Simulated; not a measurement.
Reactions of CHF₃O (`OC(F)(F)F`).

Computed with an electronic-structure code on PBE0-D4/def2-TZVP structures; ΔE is electronic, products minus reactants. CCSD(T)/CBS is the MP2 limit (def2-TZVPP, def2-QZVPP) plus CCSD(T) − MP2 in def2-TZVPP, frozen cores. This one scheme is used for every species. DFT in def2-TZVPP. Each species was taken in one conformer, which may not be the lowest.

```tsv
reaction	CCSD(T)/CBS(def2) (kcal/mol)
`OC(F)(F)F` + ethylene → `C=CC(O)(F)F` + H–F	-4.9
`OC(F)(F)F` + `C#CC` → `CC#CC(F)(F)F` + H₂O	2.4
`OC(F)(F)F` + ethanol → `CCOC(F)(F)F` + H₂O	?
`OC(F)(F)F` + CH₃OH → `COC(O)(F)F` + H–F	-5.9
```

(1) Fill in the missing values. (Best estimate.)

Largest T1 diagnostic: 0.012, for `CC#CC(F)(F)F`.

Answers

(1) The calculation gave: `OC(F)(F)F` + ethanol → `CCOC(F)(F)F` + H₂O: -4.7 kcal/mol.

Wall times of runs on species here: PBE0-D4/def2-TZVP vibrational analysis (10 runs), 0.8 s to 2.6 min each. They ran on 2 to 4 threads of various AMD EPYC and Arm Neoverse processors (where recorded), plus one NVIDIA H100 GPU for one of the runs. Some shared hosts and GPUs; development build.
